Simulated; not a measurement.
Start from `CB(O)[SiH2]I` and change one atom or group to get `CB(O)[SiH3]`.

PBE0-D4/def2-TZVP geometries, multiplicity 1. Each molecule was computed in one conformer, which needn't be the lowest.

Elements past krypton have def2 core potentials.

```csv
property,`CB(O)[SiH2]I`
HOMO energy (PBE/def2-TZVPP) / eV,-6.13
HOMO energy (PBE0/def2-TZVPP) / eV,-7.27
HOMO–LUMO gap (B3LYP/def2-TZVPP) / eV,5.42
LUMO energy (ωB97M-V/def2-TZVPP) / eV,0.39
LUMO energy (B3LYP/def2-TZVPP) / eV,-1.63
LUMO energy (PBE/def2-TZVPP) / eV,-2.31
```

**Question.** Give the same properties after the change, and the shifts. (Best estimate.)

**Answer.** The calculation gave: 
| property | `CB(O)[SiH3]` | shift |
| --- | --- | --- |
| HOMO energy (PBE/def2-TZVPP) / eV | -6.41 | -0.28 |
| HOMO energy (PBE0/def2-TZVPP) / eV | -7.66 | -0.39 |
| HOMO–LUMO gap (B3LYP/def2-TZVPP) / eV | 6.57 | 1.15 |
| LUMO energy (ωB97M-V/def2-TZVPP) / eV | 1.24 | 0.85 |
| LUMO energy (B3LYP/def2-TZVPP) / eV | -0.91 | 0.72 |
| LUMO energy (PBE/def2-TZVPP) / eV | -1.67 | 0.64 |

With PBE0 the HOMO falls by 0.39 eV and the LUMO rises by 0.74 eV, so the gap widens by about 1.13 eV. PBE moves the HOMO by -0.28 eV and ωB97M-V by -0.47 eV.

B3LYP here is the variant with VWN-RPA as its local correlation; programs differ in this.

Spin–orbit coupling is left out; it splits and shifts lone-pair levels of the heavy atoms by tenths of an eV.

Positive LUMOs are unbound, so they and the gaps depend on the basis.

Wall times of runs on species here (11 atoms): PBE0-D4/def2-TZVPP single point (2 runs), 1.9 to 3.8 s each on 2 to 4 threads; B97M-V/def2-TZVPP single point, 11 s on 2 threads; PBE0-D4/def2-TZVP relaxation (2 runs), 38 to 63 s each on 2 to 4 threads; PBE0-D4/def2-TZVP vibrational analysis, 3.1 min on 2 threads. They ran on Intel Xeon Platinum 8259CL or Intel Xeon Platinum 8559C. The hosts were shared, so the times are rough. The program was a development build.
